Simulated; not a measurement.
Reaction (isomerisation): `C[C@H]1[SiH2][C@@H]1Cl` → `[SiH3]C/C=C/Cl`

Isolated molecules relaxed with PBE0-D4/def2-TZVP; ΔE leaves out vibrations. CBS: MP2 limit from def2 TZ/QZ plus the TZ coupled-cluster correction, frozen cores. Each species was taken in one conformer, which may not be the lowest.

`C[C@H]1[SiH2][C@@H]1Cl`:

Cartesian coordinates in Å:
```
C -0.392 -1.509 0.331
C 0.163 -0.117 0.495
Si 1.101 0.853 -0.787
C -0.617 1.051 -0.113
Cl -1.106 2.366 0.953
H 0.352 -2.262 0.600
H -0.693 -1.702 -0.702
H -1.271 -1.658 0.966
H 0.507 0.109 1.503
H 2.151 1.787 -0.337
H 1.253 0.328 -2.162
H -1.447 0.753 -0.746
```

`[SiH3]C/C=C/Cl`:

```xyz
12

Si    0.473    0.413   -1.696
C    -0.779    0.185   -0.299
C    -0.228   -0.662    0.794
C     0.120   -0.195    1.984
Cl    0.801   -1.180    3.221
H     0.924   -0.915   -2.189
H     1.651    1.168   -1.196
H    -0.147    1.161   -2.823
H    -1.677   -0.274   -0.726
H    -1.065    1.174    0.072
H    -0.078   -1.717    0.583
H     0.007    0.842    2.276
```

```tsv
species	MP2/CBS(def2) energy (Eh)
`C[C@H]1[SiH2][C@@H]1Cl`	-867.08699
`[SiH3]C/C=C/Cl`	-867.10227
```

Problem. Work out ΔE.

Solution. ΔE = (-867.10227) − (-867.08699) = -0.01528 Eh = -40.1 kJ/mol. CCSD(T)/CBS gives -49.0 kJ/mol.

Largest T1 diagnostic among the species: 0.011.

In def2-TZVPP, CCSD(T) changes the Hartree–Fock value by +25.8 kJ/mol (the triples alone add +1.6 kJ/mol) and MP2 changes it by +34.6 kJ/mol. The D4 term adds +3.1 kJ/mol with B3LYP and +1.5 kJ/mol with PBE0; it sums over pairs of atoms, weighted by their polarisabilities, and B3LYP, whose exchange is more repulsive, gets the larger term.

B3LYP here is the variant with VWN-RPA as its local correlation; programs differ in this.

Wall-clock times of runs on species here (12 atoms): PBE0-D4/def2-TZVPP single point (2 runs), 3.2 to 4.1 s each; PBE0-D4/def2-TZVP relaxation (2 runs), 27 to 41 s each; CCSD(T)/def2-TZVPP single point (2 runs), 2.3 to 6.6 min each; PBE0-D4/def2-TZVP vibrational analysis, 11 min. They ran on 4 threads of AMD EPYC 7B13 (where recorded). Some hosts were shared, and the program was a development build.
